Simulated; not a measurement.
Calculated with an electronic-structure code (gas phase, PBE0-D4/def2-TZVP geometries, no zero-point term in ΔE). CCSD(T)/CBS adds triple-zeta CCSD(T) − MP2 to the extrapolated MP2 energy (def2 sets, frozen cores). This one scheme is used for every species. DFT in def2-TZVPP. One conformer a species, not always the lowest.

`BB(C)[SiH2]F` + `CO[SiH2]N` → `BO[SiH2]N` + `CB(C)[SiH2]F`  (redistribution)

```csv
species,PBE-D4 energy (Eh)
`BB(C)[SiH2]F`,-481.05598
`CO[SiH2]N`,-461.57478
`BO[SiH2]N`,-447.75822
`CB(C)[SiH2]F`,-494.95749
```

Q: Work out ΔE.

A: ΔE = (-447.75822) + (-494.95749) − (-481.05598) − (-461.57478) = -0.08495 Eh = -53.3 kcal/mol. CCSD(T)/CBS gives -58.0 kcal/mol.

Largest T1 diagnostic among the species: 0.013.

From PBE to PBE0 (25 % exact exchange), in def2-TZVPP and without D4, ΔE moves by −1.8 kcal/mol.

Wall times of runs on species here: PBE0-D4/def2-TZVP vibrational analysis (2 runs), 1.9 to 2.1 min each. They ran on 2 to 4 threads of Arm Neoverse V2 or Intel Xeon Platinum 8488C. Shared hosts; development build.
